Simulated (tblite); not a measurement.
C₇H₈F₄O.
Geometry (GFN2-xTB, Å), atoms numbered from 1 in this order:
```xyz
20
C7H8F4O angstrom
O     -2.594    1.122    1.177
C     -1.446    0.873    1.126
F     -0.626    1.272    2.139
C     -0.646    0.158    0.071
C     -1.590   -0.249   -1.063
F     -0.932   -0.906   -2.032
F     -2.171    0.802   -1.649
F     -2.565   -1.067   -0.653
C      0.485    1.076   -0.469
C      1.785    0.452    0.040
C      1.477   -1.041    0.064
C      0.066   -1.091    0.650
H      0.461    1.066   -1.559
H      0.359    2.106   -0.139
H      1.998    0.805    1.050
H      2.628    0.701   -0.601
H      1.478   -1.442   -0.950
H      2.184   -1.607    0.666
H     -0.469   -2.005    0.395
H      0.113   -1.014    1.736
```

Computed with GFN2-xTB (tblite): harmonic, unscaled wavenumbers at the GFN2-xTB geometry, gas phase. Errors from tens to a few hundred cm⁻¹ against measured bands are possible. One conformer, not necessarily the lowest.

Harmonic wavenumbers (cm⁻¹): 42.8, 58.1, 72.7, 133.6, 175.8, 187.3, 260.7, 280.4, 322.9, 340.9, 382.1, 404.0, 489.5, 517.9, 558.1, 618.6, 652.2, 684.6, 735.2, 833.6, 856.4, 885.1, 944.9, 978.1, 1005.1, 1011.4, 1055.1, 1079.1, 1080.2, 1091.3, 1098.9, 1125.3, 1144.4, 1187.4, 1214.9, 1225.2, 1263.3, 1294.5, 1316.3, 1322.5, 1323.3, 1473.2, 1475.9, 1480.7, 1494.9, 1879.5, 2993.9, 2997.7, 3004.4, 3013.4, 3015.8, 3020.4, 3030.3, 3033.3.

A = 1162, B = 1005, C = 703.4 MHz; mass 184.051 u (most abundant isotopes); point group C1, symmetry number 1.

Zero-point energy?

½Σν̃ = 31584 cm⁻¹ = 377.82 kJ/mol.

What is S at 298.15 K and 1 bar for an ideal gas of classical rigid rotors and harmonic oscillators?

Translation 173.90, rotation 126.98, vibration 141.30: S = 442.2 J/(mol K).

And Cp and H(298.15 K) − H(0)?

Cp = 180.87 J/(mol K), of which vibrations give 147.61 (their classical limit is 54 R = 449.0); H(298.15 K) − H(0) = 31.98 kJ/mol without the zero-point energy, 22.06 from vibrations.

How do the functions run with temperature in this model?

```csv
T (K),S (J/(mol K)),Cp (J/(mol K)),H − H(0) (kJ/mol),G − H(0) (kJ/mol),ln q(vib)
100,307.2,84.2,5.80,-24.92,2.16
200,380.4,132.2,16.63,-59.45,5.16
300,443.3,181.8,32.31,-100.68,8.15
500,557.8,269.2,77.90,-201.01,14.10
800,703.4,347.9,171.72,-390.97,22.64
1000,784.6,379.5,244.65,-539.96,27.91
```

q(vib) and H(0) count from the zero-point level.

What must be added to the electronic energy to get the Gibbs energy at 298.15 K and 1 bar?

ZPE + [H(298.15 K) − H(0)] − T·S = 377.82 + 31.98 − 131.84 = 277.96 kJ/mol.

Which modes carry the vibrational entropy at 298.15 K?

42.8 cm⁻¹: 21.44; 58.1 cm⁻¹: 18.91; 72.7 cm⁻¹: 17.07; 133.6 cm⁻¹: 12.11; 175.8 cm⁻¹: 9.93; 187.3 cm⁻¹: 9.43 J/(mol K); the other 48 give 52.41 together.

Blend soft modes into free rotors: weight 1/[1 + (100 cm⁻¹/ν̃)⁴] for the oscillator and the rest for a rotor with moment μB/(μ + B), μ = h/(8π²ν), B = 10⁻⁴⁴ kg m². What vibrational entropy results?

128.06 J/(mol K) in place of 141.30, which changes −T·S at 298.15 K by +3.95 kJ/mol.

Hindered rotation and anharmonicity are outside this model. Other conformers, if any are populated, would add a mixing term that is left out. The structure is chiral; the term R ln 2 for an equal mix with its mirror image is left out.

Cost: the GFN2-xTB harmonic vibrations run behind this (20 atoms in its input) took 0.87 s (wall time) on one thread of Arm Neoverse V1. The host was shared with other jobs.
